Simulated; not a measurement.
All-electron atom: P4+ in [Ne] 3s1.

Calculated with a radial shooting solver on a logarithmic mesh with Libxc functionals: Dirac Kohn-Sham, LDA (Slater exchange, Perdew-Wang correlation), spin-unpolarised, spherical densities, finite nucleus; Fermi nuclear charge, rms radius 3.1889 fm.

Energy parts (eV):
total: -9162.205
kinetic: 9190.380
electron-nucleus: -21266.778
Hartree: 3470.766
exchange-correlation: -556.573

Orbitals (lengths in bohr, moments of r in powers of bohr; <r^-3> diverges for s and p1/2):
orbital  occ.  eigenvalue (eV)    <r^2>   <r^-3>  small-component weight
1s1/2       2        -2134.480  0.01453        -                2.82e-03
2s1/2       2        -229.2352   0.3208        -                4.19e-04
2p1/2       2        -181.4272   0.2888        -                4.00e-04
2p3/2       4        -180.4977   0.2913    63.74                3.98e-04
3s1/2       1         -58.6722    2.898        -                8.66e-05
3p1/2       0         -47.9970    3.388        -                7.56e-05
3p3/2       0         -47.8831    3.404    7.825                7.54e-05
3d3/2       0         -33.4842    4.306   0.5138                4.70e-05
3d5/2       0         -33.4773    4.308   0.5125                4.70e-05
4s1/2       0         -25.2589    12.67        -                3.59e-05
4f5/2       0         -15.4597    16.21  0.04244                1.91e-05
4f7/2       0         -15.4592    16.21  0.04242                1.91e-05

The highest occupied level is 3s1/2 at -58.672 eV. For comparison, the ionisation energy in NIST's Atomic Spectra Database is 65.025 eV (measured). In exact Kohn-Sham theory the highest level is minus the ionisation energy, but local and semilocal functionals leave it too shallow, through self-interaction and a potential that decays too fast; potentials with the right tail come closer. Summed over all electrons, <r^2> = 5.311 bohr^2, which gives a Langevin (diamagnetic) susceptibility term of -4.21 x 10^-6 cm^3/mol. The electron density at the nucleus is 2366 e/bohr^3. The density falls to 0.001 e/bohr^3 at r = 2.75 bohr.

Beside tabulated values, note that spin-unpolarised runs miss the spin-polarisation part of the exchange energy of open shells.

Time and hardware: the run behind this took 0.09 s on one thread (processor not recorded).
